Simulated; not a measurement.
The numbers below are computed, except where a source is named.
Polarisability of the radium ion Ra+, [Rn] 7s1, at imaginary frequency. Level of theory: scalar-relativistic Kohn-Sham, exchange-only LDA, spin-unpolarised, spherical densities, finite nucleus; Fermi nuclear charge, rms radius 5.7211 fm (a radial shooting solver on a logarithmic mesh with Libxc functionals). Response by self-consistent Sternheimer equations with the Hartree and adiabatic exchange-only LDA kernel, the relativistic mass of each level held fixed and spin-orbit coupling left out.

w (hartree),alpha1(iw) (bohr^3),alpha2(iw) (bohr^5)
0.00266,98.76,2527
0.0143,97.53,2449
0.0360,91.30,2106
0.0697,76.20,1526
0.118,55.39,1008
0.186,37.17,650.8
0.280,24.95,411.3
0.413,17.25,253.4
0.605,11.92,152.1
0.892,7.861,87.76
1.35,4.779,47.09
2.12,2.639,22.49
3.59,1.274,9.026
6.94,0.4732,2.737
17.5,0.1086,0.4749

Static values: alpha1 = 98.80 bohr^3 (14.64 angstrom^3; uncoupled 145.5), alpha2 = 2530 bohr^5, alpha3 = 39700 bohr^7. C6 = 1115, C8 = 111900, triple-dipole C9 = 74080 atomic units. One-pole (London) frequency 4 C6 / (3 alpha1^2) = 0.152 hartree, against 0.261 for minus the highest occupied eigenvalue.

The run behind this took 2.3 s (wall time) on one thread (processor not recorded).
